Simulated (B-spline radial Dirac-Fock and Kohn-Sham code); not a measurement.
The Mt atom: differential elastic cross section for electrons at 1.48 keV

Level of theory: relativistic (Dirac) partial waves in the static field of the Dirac-Fock atom with Furness-McCarthy exchange, without polarisation or absorption potentials; an atomic code on a B-spline grid.

Input of the calculation (task.json; shells as n, l, electrons):

```json
{"items": [{
  "Z": 109,
  "q": 0,
  "cfg": [[1, 0, 2], [2, 0, 2], [2, 1, 6], [3, 0, 2], [3, 1, 6], [3, 2, 10], [4, 0, 2], [4, 1, 6], [4, 2, 10], [4, 3, 14], [5, 0, 2], [5, 1, 6], [5, 2, 10], [5, 3, 14], [6, 0, 2], [6, 1, 6], [6, 2, 7], [7, 0, 2]],
  "A": 277,
  "rrms": 6.0196,
  "do": "elastic",
  "energies": [[1480.0, 0]],
  "theta": [0, 10, 20, 30, 40, 50, 60, 70, 80, 90, 100, 110, 120, 130, 140, 150, 160, 170, 180]
}]}
```

Launch: `python xray2_run.py task.json out`

```
θ (°)  dσ/dΩ (Å²/sr)  Sherman function
    0           52.0             0.000
   10           4.62             0.003
   20          0.620            -0.022
   30          0.208            -0.029
   40          0.118             0.097
   50         0.0753             0.144
   60         0.0299            -0.081
   70         0.0207            -0.398
   80         0.0473            -0.004
   90         0.0505             0.186
  100         0.0155             0.491
  110        0.00388            -0.915
  120         0.0448            -0.268
  130         0.0739            -0.146
  140         0.0374            -0.118
  150        0.00122            -0.624
  160         0.0708            -0.019
  170          0.223            -0.009
  180          0.304             0.000
```

The total elastic cross section is 2.74 Å², the first transport cross section 0.596 Å² and the second, weighted with (3/2) sin²θ, 0.605 Å². The mean deflection is ⟨1 − cos θ⟩ = 0.217, and 9.2 % of the collisions scatter beyond 90°.

On this grid of angles the cross section has minima near 70°, 110°, 150°, from interference among the few low partial waves with large phase shifts.

Phase shifts modulo π (rad) for κ = −1 to −5: -0.152, 0.510, 1.533, -0.563, 0.686.
